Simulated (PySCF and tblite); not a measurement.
The numbers below are computed, except where a source is named.
C6H9ClS, numbered as in [CH3:1][C@@H:2]1[CH2:3][CH2:4][C:5](=[S:6])[C@@H:7]1[Cl:8].

Search: ETKDG, MMFF94s, GFN2-xTB, 150 starts; geometries at GFN2-xTB. Weights use PBE0-D3(BJ)/def2-SVP (IEF-PCM, acetone) energies plus GFN2-xTB zero-point and thermal terms (modes under about 100 cm⁻¹ blended into free rotors). Symmetry numbers and mirror images are counted. Conformers within 2.5 kcal/mol (GFN2-xTB free energy) were kept, 4 at most. GIAO shieldings: KT2/pcSseg-1 (IEF-PCM, acetone). Shifts are against TMS (¹H), TMS (¹³C) at the same level. Run with PySCF (density fitting) and tblite.

The 5-ring runs over atoms 2–3–4–5–7.

```
conformer                                                                   shape  symmetry  E(GFN2) kcal/mol  E(DFT) kcal/mol
        1                   5-ring envelope (ring torsions 24, -2, -22, 36, -38°)        C1              0.00             0.00
        2  5-ring between envelope and twist (ring torsions -28, 6, 18, -35, 38°)        C1              1.70             0.89
```

Q: How much do the weights at 298.15 K and the averaged shift of H7 depend on how the conformers are weighted?

A: 
```
                                                              weighting  1 (%)  2 (%)  δ (ppm)  rms dipole (D)
DFT energy with thermal terms, symmetry and mirror images (full scheme)     84     16     4.58            4.36
                             DFT energy with symmetry and mirror images     82     18     4.60            4.37
                                                        bare DFT energy     82     18     4.60            4.37
                        GFN2-xTB energy with symmetry and mirror images     95      5     4.48            4.27
                                                   GFN2-xTB free energy     95      5     4.48            4.26
                                                leading conformer alone    100      0     4.43            4.22
                                                          equal weights     50     50     4.90            4.63
```

The largest departure from the full scheme, 0.32 ppm, comes with: equal weights.

Cost: the calculation behind this (17 atoms in its input) needed 68 s of wall time on one thread of Intel Xeon 6975P-C. The host was shared with other jobs, which can slow a run.
